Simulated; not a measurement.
Species: Fl. Configuration: [Rn] 5f14 6d10 7s2 7p2 (a chosen configuration; the ground configuration is not known). Calculated with a radial shooting solver on a logarithmic mesh with Libxc functionals: non-relativistic Kohn-Sham, LDA (Slater exchange, Perdew-Zunger correlation), spin-polarised, spherical densities, point nucleus; open shells are filled with parallel spins first (spin-orbit coupling, left out, can overturn this in heavy ions); relativity is left out, which matters for an element this heavy.

Unscreened Slater integrals over Kohn-Sham orbitals (cm^-1). They are taken over the spin-up orbitals.

F0(7p,7p): 54732
F2(7p,7p): 29487
F0(7p,7s): 60335
G1(7p,7s): 39106
F0(7p,6d): 68466
F2(7p,6d): 19554
G1(7p,6d): 6227.0
G3(7p,6d): 5438.4
F0(7p,6p): 69724
F2(7p,6p): 15077
G0(7p,6p): 2134.4
G2(7p,6p): 2983.0
F0(7s,7s): 68605
F0(7s,6d): 82989
G2(7s,6d): 12187
F0(7s,6p): 85267
G1(7s,6p): 4940.8
F0(6d,6d): 132710
F2(6d,6d): 71143
F4(6d,6d): 48086
F0(6d,6p): 145950
F2(6d,6p): 76347
G1(6d,6p): 93448
G3(6d,6p): 58927
F0(6p,6p): 165060
F2(6p,6p): 90733

Derived for the open shells (J is the average intra-shell exchange parameter used in DFT+U). 7p: J = F2/5 = 5897 cm^-1.

The run behind this needed 0.38 s on one thread (processor not recorded).
